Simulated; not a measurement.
One change: `ClC1CO1` becomes `[SiH3]OC1CO1`.

PBE0-D4/def2-TZVP geometries, multiplicity 1. Each molecule was computed in one conformer, which needn't be the lowest.

| property | `ClC1CO1` |
| --- | --- |
| LUMO energy (PBE0/def2-TZVPP) / eV | 0.85 |
| HOMO–LUMO gap (ωB97M-V/def2-TZVPP) / eV | 13.49 |
| HOMO energy (PBE0/def2-TZVPP) / eV | -8.35 |
| HOMO–LUMO gap (PBE0/def2-TZVPP) / eV | 9.20 |
| size of the dipole moment (PBE/def2-TZVPP) / D | 2.02 |
| LUMO energy (B3LYP/def2-TZVPP) / eV | 0.53 |

Problem. What does the change do to each property? (Best estimate.)

Solution. Computed: 
```json
{"property": "LUMO energy (PBE0/def2-TZVPP) / eV", "`[SiH3]OC1CO1`": "0.47", "shift": "-0.38"}
{"property": "HOMO–LUMO gap (ωB97M-V/def2-TZVPP) / eV", "`[SiH3]OC1CO1`": "12.44", "shift": "-1.05"}
{"property": "HOMO energy (PBE0/def2-TZVPP) / eV", "`[SiH3]OC1CO1`": "-7.96", "shift": "0.39"}
{"property": "HOMO–LUMO gap (PBE0/def2-TZVPP) / eV", "`[SiH3]OC1CO1`": "8.43", "shift": "-0.77"}
{"property": "size of the dipole moment (PBE/def2-TZVPP) / D", "`[SiH3]OC1CO1`": "1.24", "shift": "-0.78"}
{"property": "LUMO energy (B3LYP/def2-TZVPP) / eV", "`[SiH3]OC1CO1`": "0.25", "shift": "-0.28"}
```

With PBE0 the HOMO rises by 0.39 eV and the LUMO falls by 0.38 eV, so the gap narrows by about 0.77 eV. PBE moves the HOMO by 0.36 eV and ωB97M-V by 0.34 eV. Dipoles are sizes alone; their direction can turn.

B3LYP here is the variant with VWN-RPA as its local correlation; programs differ in this.

Positive LUMOs are unbound, so they and the gaps depend on the basis.

Wall-clock times of runs on species here (7 to 11 atoms): PBE0-D4/def2-TZVPP single point (2 runs), 1.5 to 2.7 s each; B97M-V/def2-TZVPP single point, 4.5 s; wB97M-V/def2-TZVPP single point (2 runs), 4.8 to 11 s each; PBE0-D4/def2-TZVP relaxation (2 runs), 11 to 24 s each; PBE0-D4/def2-TZVP vibrational analysis, 45 s. They ran on 4 threads of Arm Neoverse V1 (where recorded). Some hosts were shared with other jobs. The program was a development build.
